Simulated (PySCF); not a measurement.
## SMILES C#CC=C=C=CCl, C6H3Cl

Geometry:
```json
{"atom": "C1", "x (Å)": "2.659", "y (Å)": "1.729", "z (Å)": "-0.067"}
{"atom": "C2", "x (Å)": "1.947", "y (Å)": "0.754", "z (Å)": "0.069"}
{"atom": "C3", "x (Å)": "1.144", "y (Å)": "-0.401", "z (Å)": "0.235"}
{"atom": "C4", "x (Å)": "-0.175", "y (Å)": "-0.427", "z (Å)": "0.050"}
{"atom": "C5", "x (Å)": "-1.429", "y (Å)": "-0.472", "z (Å)": "-0.122"}
{"atom": "C6", "x (Å)": "-2.736", "y (Å)": "-0.488", "z (Å)": "-0.309"}
{"atom": "Cl7", "x (Å)": "-3.700", "y (Å)": "-1.900", "z (Å)": "-0.103"}
{"atom": "H8", "x (Å)": "3.284", "y (Å)": "2.594", "z (Å)": "-0.188"}
{"atom": "H9", "x (Å)": "1.647", "y (Å)": "-1.329", "z (Å)": "0.536"}
{"atom": "H10", "x (Å)": "-3.301", "y (Å)": "0.399", "z (Å)": "-0.609"}
```

Method used: quadratic response CAM-B3LYP/def2-TZVPD first hyperpolarisability, Taylor convention, gas phase (PySCF). Geometry: PBE0-D3(BJ)/def2-SVP.

Q: Give the tensor of the second harmonic β(−2ω;ω,ω) at 1064 nm in the axes of these coordinates.

A: In au, Taylor convention; rows are the first index (the induced dipole):
```tsv
	xx	yy	zz	xy	xz	yz
x	-99.2	-67.6	-35.2	-77.5	+14.6	-2.2
y	-60.8	-46.9	-14.9	-55.8	-0.6	-3.5
z	+9.5	-4.6	-4.3	-3.4	-28.6	-12.6
```
Norm of βᵢ = ⅓ Σⱼ (βᵢⱼⱼ + βⱼᵢⱼ + βⱼⱼᵢ): 231.3 au, hyper-Rayleigh value 90.6 au.

The PySCF run behind this (10 atoms in its input) took 40 s (wall time) on one thread of Arm Neoverse V2, with a peak memory of 1.1 GiB. The host was shared, so the time is rough.
